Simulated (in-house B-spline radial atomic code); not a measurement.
Response and correlation along the 30-electron series, closed shell [Ar] 3d10 4s2; the second-order energy is extrapolated in partial waves. Computed with an all-electron radial atomic-structure program (B-spline basis): relativistic RPA and second-order many-body perturbation theory on Dirac-Hartree-Fock.

For ions that NIST doesn't list, the configuration is carried over from the isoelectronic series.

| ion | Z | dipole polarisability (bohr³) | quadrupole polarisability (bohr⁵) | ratio of RPA to uncoupled dipole | second order correlation energy (Eh) | C6 of two such ions (Eh bohr⁶) |
| --- | --- | --- | --- | --- | --- | --- |
| Mt79+ | 109 | 0.0037413 | 5.8766e-05 | 1.1222 | -2.0104 | 0.00017733 |
| Ds80+ | 110 | 0.0035491 | 5.3497e-05 | 1.1248 | -2.0195 | 0.00016233 |
| Rg81+ | 111 | 0.0033675 | 4.8697e-05 | 1.1275 | -2.0291 | 0.00014861 |
| Cn82+ | 112 | 0.0031984 | 4.4335e-05 | 1.1304 | -2.0391 | 0.00013612 |
| Fl84+ | 114 | 0.002892 | 3.6753e-05 | 1.1369 | -2.0607 | 0.00011431 |
| Mc85+ | 115 | 0.0027531 | 3.346e-05 | 1.1406 | -2.0725 | 0.00010479 |
| Lv86+ | 116 | 0.0026246 | 3.0466e-05 | 1.1447 | -2.0848 | 9.6118e-05 |
| Ts87+ | 117 | 0.0025045 | 2.7737e-05 | 1.1492 | -2.0978 | 8.8183e-05 |
| Og88+ | 118 | 0.0023932 | 2.5251e-05 | 1.1542 | -2.1118 | 8.0935e-05 |

Problem. How fast does the dipole polarisability fall along the series?

Solution. From 0.003741 to 0.002393 bohr³; a fit of its logarithm against log Z from Z = 109 to 118 has slope -5.65.

Time and hardware: 9 timed runs behind this needed 2.3 to 11 s of wall time each (median 3.7 s), on one thread (processor not recorded).
